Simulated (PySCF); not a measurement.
## Fm⁵⁴⁺: ionisation energy

Fm⁵⁴⁺ [Kr] 4d10 (1S) → Fm⁵⁵⁺ [Kr] 4d9 (2D), as a difference of total energies. Calculation: PySCF 2.14, in an even-tempered Gaussian basis (18 s from 7.7 bohr⁻², ratio 2.5; 14 p from 10 bohr⁻², ratio 2.5; 8 d from 10 bohr⁻², ratio 2.5; 4 f from 49 bohr⁻², ratio 2.7; 3 g from 73 bohr⁻², ratio 2.7); the spin-free X2C one-electron Hamiltonian (Gaussian nucleus). Correlated levels: outer shells: [Ar] 3d10 frozen; virtual orbitals above 40 to 60 times the deepest correlated orbital energy dropped. The calculations carry no spin-orbit coupling.

```json
{"method": "UHF", "ionisation energy (eV)": "3438.4"}
{"method": "B97-3", "ionisation energy (eV)": "3439.0"}
{"method": "B2PLYP", "ionisation energy (eV)": "3438.5"}
{"method": "MP2 (outer shells)", "ionisation energy (eV)": "3438.9"}
{"method": "SCS-MP2 (outer shells)", "ionisation energy (eV)": "3438.8"}
```

Breit and QED terms and the two-electron picture change are absent.

The reference lies between the lowest fine-structure levels, while these numbers refer to the centres of the terms.

For comparison: 3403 ± 5 eV (theoretical estimate listed by NIST; NIST Atomic Spectra Database, ionization energies).
